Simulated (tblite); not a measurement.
Species: C₇H₁₆P₂.
Cartesian coordinates in Å at the GFN2-xTB level; atoms count from 1:
```xyz
25
C7H16P2 angstrom
C     -2.4226   -0.3955   -0.1880
C     -1.3080    0.6264    0.0110
C     -1.8325    1.8838    0.6924
P      0.0471   -0.1662    1.0353
C      1.3187    1.1995    1.0063
P      1.5318    2.1425   -0.5913
C      0.7713   -1.2108   -0.2911
C      0.5369   -2.6937   -0.2494
C      1.8834   -2.1471    0.0879
H     -2.0418   -1.2987   -0.6613
H     -2.8553   -0.6676    0.7736
H     -3.2107    0.0171   -0.8160
H     -0.8776    0.8973   -0.9643
H     -2.6984    2.2668    0.1549
H     -1.0707    2.6623    0.7049
H     -2.1310    1.6687    1.7174
H      2.2729    0.7596    1.3123
H      1.0268    1.9257    1.7730
H      2.3606    1.2065   -1.2053
H      2.6322    2.8638   -0.1274
H      0.8218   -0.7414   -1.2710
H      0.4101   -3.2199   -1.1842
H     -0.0623   -3.0890    0.5580
H      2.6927   -2.2912   -0.6127
H      2.1936   -2.1748    1.1229
```

Method: GFN2-xTB as coded in tblite; computed harmonic values from a numerical Hessian at the method's own geometry, unscaled. The method is semi-empirical: single wavenumbers can be off by several per cent or more. Modes of hydrogen on phosphorus can be 10 to 20 % off. One conformer, not necessarily the lowest.

Harmonic wavenumbers (cm⁻¹): 43.8, 59.0, 70.8, 113.5, 136.0, 163.2, 199.8, 206.6, 224.9, 239.5, 274.0, 291.2, 325.7, 368.3, 420.4, 604.4, 639.9, 681.1, 693.0, 750.1, 807.3, 833.7, 848.7, 879.8, 930.2, 938.4, 963.0, 983.0, 993.5, 1016.3, 1048.3, 1067.9, 1068.3, 1071.1, 1087.5, 1133.5, 1151.3, 1155.3, 1159.0, 1167.6, 1208.4, 1237.4, 1285.8, 1327.8, 1399.4, 1404.3, 1415.3, 1435.3, 1479.9, 1486.6, 1492.6, 1497.5, 1502.3, 2268.7, 2330.5, 2851.8, 2916.0, 2927.1, 2966.7, 3007.8, 3011.9, 3013.8, 3017.4, 3021.4, 3027.1, 3072.8, 3077.5, 3078.6, 3094.7.

A = 1220, B = 1007, C = 657.0 MHz; mass 162.073 u (most abundant isotopes); point group C1, symmetry number 1.

Problem. Zero-point energy?

Solution. Half the sum of the wavenumbers: 45833 cm⁻¹ = 131.04 kcal/mol.

Problem. Entropy at 200 K, 1 bar (ideal gas, RRHO, classical rotation)?

Solution. Translation 39.20, rotation 29.18, vibration 27.05: S = 95.4 cal/(mol K).

Problem. And Cp and H(200 K) − H(0)?

Solution. Cp = 35.77 cal/(mol K), of which vibrations give 27.82 (their classical limit is 69 R = 137.1); H(200 K) − H(0) = 4.53 kcal/mol without the zero-point energy, 2.94 from vibrations.

Problem. Which modes carry the vibrational entropy at 200 K?

Solution. 43.8 cm⁻¹: 4.29; 59.0 cm⁻¹: 3.71; 70.8 cm⁻¹: 3.35; 113.5 cm⁻¹: 2.44; 136.0 cm⁻¹: 2.11; 163.2 cm⁻¹: 1.78 cal/(mol K); the other 63 give 9.38 together.

Problem. What must be added to the electronic energy to get the Gibbs energy at 200 K and 1 bar?

Solution. ZPE + [H(200 K) − H(0)] − T·S = 131.04 + 4.53 − 19.09 = 116.48 kcal/mol.

Problem. Blend soft modes into free rotors: weight 1/[1 + (100 cm⁻¹/ν̃)⁴] for the oscillator and the rest for a rotor with moment μB/(μ + B), μ = h/(8π²ν), B = 10⁻⁴⁴ kg m². What vibrational entropy results?

Solution. 25.08 cal/(mol K) in place of 27.05, which changes −T·S at 200 K by +0.39 kcal/mol.

Hindered rotation and anharmonicity are outside this model. Other conformers, if any are populated, would add a mixing term that is left out. The structure is chiral; the term R ln 2 for an equal mix with its mirror image is left out.
